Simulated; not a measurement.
CH4N, charge -1, singlet, geometry from GFN2-xTB (a state made from the parent by changing its charge) (a gas-phase anion, which may not be bound at this level), with bond 4-1 at 2.4 times its length; the program with SC-NEVPT2/cc-pVDZ, CASSCF(2,2).

The program was given this input:
Input:
```yaml
crystal:
  periodic: [false, false, false]
  atoms:
    - {symbol: C, position_ang: [-0.54712829, 0.14353840, 0.12353493]}
    - {symbol: N, position_ang: [0.69988103, -0.29825217, -0.23986707]}
    - {symbol: H, position_ang: [-0.82297737, 0.17684456, 1.27171989]}
    - {symbol: H, position_ang: [-2.39543508, -1.44110948, -0.93661659]}
    - {symbol: H, position_ang: [-0.87972081, 1.22921693, -0.20237160]}
    - {symbol: H, position_ang: [1.40355686, 0.33720481, 0.18670644]}
basis:
  gaussian:
    orbitals: cc-pVDZ
total_charge: -1
magnetization: {spin_polarized: false}
correlation: {method: sc_nevpt2, electrons: all, active_space: {window: {electrons: 2, orbitals: 2}}}
```

What does the program print? Leave out banner, timings and long lists.


```
Functional definition: HF
441 factors; integrals over basis functions are off by at most 1.2e-3 eV
mean field evaluation 1: about -2565.1401 eV, gradient 2.9e1 eV
mean field evaluation 2: about -2565.1414 eV, gradient 2.9e1 eV
mean field evaluation 4: about -2567.9290 eV, gradient 3.1e0 eV
mean field evaluation 8: about -2567.9635 eV, gradient 1.1e-1 eV
mean field evaluation 16: about -2561.8612 eV, gradient 6.8e-4 eV
mean field evaluation 32: about -2567.5528 eV, gradient 1.2e1 eV
mean field -2567.96358311 eV, -94.3709210512 hartree, gradient 1.8e-6 eV, S^2 0.000000; 3 other end points of the search recorded, 0 dependent functions left out; unrestricted orbitals would lower it
reference -2567.96358311 eV, -94.3709210512 hartree; 9, 9 occupied and 39, 39 virtual orbitals, 441 factors
state -2569.17781695 eV, -94.4155433218 hartree
state -2569.17781695 eV, -94.4155433218 hartree; corrected -2577.80824908 eV, -94.7327058524 hartree
state -2568.39745362 eV, -94.3868654983 hartree
state -2568.39745362 eV, -94.3868654983 hartree; corrected -2576.47734461 eV, -94.6837960152 hartree
state -2569.17781695 eV, -94.4155433218 hartree; corrected -2577.80824908 eV, -94.7327058524 hartree
Total energy: -2577.80824908 eV, -94.7327058524 hartree
```
